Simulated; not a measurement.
Results of a calculation; reference values are marked as such.
All-electron atom: the bromine ion Br3+ in [Ar] 3d10 4s2 4p1.5 5s0.5 (fractional occupations, a model configuration). Code: a radial shooting solver on a logarithmic mesh with Libxc functionals. Model: scalar-relativistic Kohn-Sham, OLYP, spin-polarised, spherical densities, finite nucleus; open shells are filled with parallel spins first; Fermi nuclear charge, rms radius 4.1629 fm.

Radial electron density D(r) = 4 pi r^2 rho(r):

```
   r/bohr * D(r) (the largest magnitude, 50.1, reaches the edge; | marks zero)
 0.002934 |  *
 0.003882 |    *
 0.005177 |        *
  0.00685 |            *
 0.009063 |                   *
  0.01209 |                           *
  0.01599 |                                   *
  0.02133 |                                           *
  0.02823 |                                               *
  0.03765 |                                             *
  0.04981 |                                        *
  0.06644 |                                      *
   0.0879 |                                            *
   0.1172 |                                                      *
   0.1551 |                                                      *
   0.2069 |                                        *
   0.2738 |                              *
   0.3622 |                                  *
   0.4831 |                                     *
   0.6392 |                          *
   0.8526 |            *
    1.128 |     *
    1.505 |   *
    1.991 | *
    2.655 |*
    3.513 *
    4.686 *
      6.2 *
    8.269 *
```

D(r) has 3 maxima, at r = 0.0299, 0.134, 0.450 bohr, and minima at 0.0623, 0.285 bohr, inside which lie 2.07, 11.01 electrons.

The calculation behind this needed 0.27 s (wall time) on one thread (processor not recorded).
